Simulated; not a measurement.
Reactions of FH₆NOSi₂ (`N[SiH](O)[SiH2]F`).

Calculated with an electronic-structure code (gas phase, PBE0-D4/def2-TZVP geometries, no zero-point term in ΔE). CCSD(T)/CBS adds triple-zeta CCSD(T) − MP2 to the extrapolated MP2 energy (def2 sets, frozen cores). This one scheme is used for every species. def2 core potentials past Kr. For Br, Ge, Sn outer-core shells are correlated without core-valence functions, which leaves a few kJ/mol of doubt a bond. Scalar relativity is left out up to krypton. Each species was taken in one conformer, which may not be the lowest.

```csv
reaction,CCSD(T)/CBS(def2) (kJ/mol)
`N[SiH](O)[SiH2]F` + `N[SiH2]NCO` → `N[SiH2]N[SiH](N)O` + `OC[SiH2]F`,-139
`N[SiH](O)[SiH2]F` + `N[CH](F)[SnH3]` → `F[SiH2][CH](F)[SnH3]` + `N[SiH](N)O`,-120
`N[SiH](O)[SiH2]F` + `[NH2][GeH2][SiH2]O` → `[NH2][GeH2][SiH](N)O` + `O[SiH2][SiH2]F`,?
`N[SiH](O)[SiH2]F` + `N[SiH](N)O` → `N[Si@H](O)[Si@H](N)O` + `N[SiH2]F`,1
`N[SiH](O)[SiH2]F` + `O[SiH](O)O` → `O[SiH2][SiH2]F` + `N[Si](O)(O)O`,-6
`N[SiH](O)[SiH2]F` + `[SiH3]C1=C[SiH2]1` → `N[SiH](O)[SiH2][SiH3]` + `FC1=C[SiH2]1`,?
`N[SiH](O)[SiH2]F` + `F[SiH2][SiH2]Cl` → `O[SiH](Cl)[SiH2]F` + `N[SiH2][SiH2]F`,9
`N[SiH](O)[SiH2]F` + `C#CN(C)CN` → `C#CN(C)[SiH2]F` + `NC[SiH](N)O`,?
`N[SiH](O)[SiH2]F` + HBr → `N[SiH](O)Br` + `F[SiH3]`,-129
`N[SiH](O)[SiH2]F` + `C=N[SiH2]C` → `C[SiH2][SiH](N)O` + `C=N[SiH2]F`,-22
```

(1) Fill in the missing values. (An estimate is asked.)

Largest T1 diagnostic: 0.014, for `FC1=C[SiH2]1`.

Answers

(1) Computed: `N[SiH](O)[SiH2]F` + `[NH2][GeH2][SiH2]O` → `[NH2][GeH2][SiH](N)O` + `O[SiH2][SiH2]F`: +4.4 kJ/mol; `N[SiH](O)[SiH2]F` + `[SiH3]C1=C[SiH2]1` → `N[SiH](O)[SiH2][SiH3]` + `FC1=C[SiH2]1`: +214.1 kJ/mol; `N[SiH](O)[SiH2]F` + `C#CN(C)CN` → `C#CN(C)[SiH2]F` + `NC[SiH](N)O`: -122.0 kJ/mol.

Wall times of runs on species here (2 to 15 atoms): PBE0-D4/def2-TZVP relaxation (29 runs), 2.5 to 78 s each on 2 to 4 threads, plus one NVIDIA H100 GPU for 5 of the runs; PBE0-D4/def2-TZVP vibrational analysis (14 runs), 3.5 s to 2.7 min each on 2 to 4 threads. They ran on various AMD EPYC, Arm Neoverse and Intel Xeon processors (where recorded). Some hosts and some GPUs were shared, so the times are rough. The program was a development build.
